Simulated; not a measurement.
Input (wB97X/def2-TZVPD):

Input:
```yaml
crystal:
  periodic: [false, false, false]
  atoms:
    - {symbol: Si, position_ang: [-0.01014766, 0.01439914, 0.63311610]}
    - {symbol: F, position_ang: [1.06775889, -0.71365869, -0.45945974]}
    - {symbol: F, position_ang: [-1.05197364, 0.69126002, -0.52538753]}
basis:
  gaussian:
    orbitals: def2-TZVPD
hamiltonian:
  xc: {name: wB97X}
total_charge: -1
magnetization: {spin_polarized: true, initial_magnetization: 1}
```

Output:

```
WARN dft: RAYON_NUM_THREADS=1 ignored (pool sized by the plan → 1); use --threads N
Functional definition: wB97X
integrals: 0.05 GiB planned
678 factors; their error is unknown
integrals: 0.08 GiB planned
174 factors; integrals over basis functions are off by at most 2.5e-5 eV
mean field: 0.61 GiB planned
mean field evaluation 1: about -13314.4550 eV, gradient 1.6e1 eV
mean field evaluation 2: about -13314.8370 eV, gradient 1.6e1 eV
mean field evaluation 4: about -13315.4608 eV, gradient 7.2e-1 eV
mean field evaluation 8: about -13315.4848 eV, gradient 3.1e-2 eV
mean field evaluation 16: about -13315.4848 eV, gradient 2.8e-5 eV
mean field -13315.48483953 eV, -489.3350422928 hartree, gradient 2.7e-5 eV, S^2 0.759445; 0 other end points of the search recorded, 0 dependent functions left out
reference -13315.48480642 eV, -489.3350410760 hartree; 17, 16 occupied and 106, 107 virtual orbitals, 678 factors
Total energy: -13315.48480642 eV, -489.3350410760 hartree
```
